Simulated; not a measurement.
Values are calculated unless marked as measured or tabulated.
All-electron atom: Fr in [Rn] 7s1. Level of theory: non-relativistic Kohn-Sham, r2SCAN, spin-polarised, spherical densities, point nucleus; open shells are filled with parallel spins first (spin-orbit coupling, left out, can overturn this in heavy ions); meta-GGA in the generalised Kohn-Sham scheme; relativity is left out, which matters for an element this heavy (a radial shooting solver on a logarithmic mesh with Libxc functionals).

Normalised radial functions P(r) = r R(r), r in bohr:

```
   r/bohr * 5d up, o 7s up (the largest magnitude, 1.13, reaches the edge; | marks zero, & curves that meet)
 0.003027                             &
 0.004236                             &
  0.00588                             *o
 0.008162                             *o
  0.01142                             *o
  0.01586                             &
  0.02219                             o*
   0.0308                            o| *
   0.0431                            o|   *
  0.05983                            o|      *
  0.08306                             o         *
   0.1162                             |o       *
   0.1613                             |o*
   0.2258                    *       o|
   0.3134              *            o |
   0.4386                         *   o
   0.6088                             |  o           *
   0.8452                             | o                        *
    1.183                          o  |                      *
    1.642                        o    |          *
    2.297                            o|  *
    3.189                             |*   o
    4.463                             *         o
    6.195                             *         o
      8.6                             *      o
    12.03                             * o
    16.71                             &
```

5d up: eigenvalue -65.570 eV, 2 radial nodes at r = 0.172, 0.473 bohr, <r> = 1.02 bohr, 90 % of the charge inside 1.50 bohr. 7s up: eigenvalue -2.155 eV, 6 radial nodes at r = 0.0221, 0.0819, 0.202, 0.442, 0.966, 2.41 bohr, <r> = 6.17 bohr, 90 % of the charge inside 8.96 bohr.

Time and hardware: the calculation behind this needed 0.3 s (wall time) on one thread (processor not recorded).
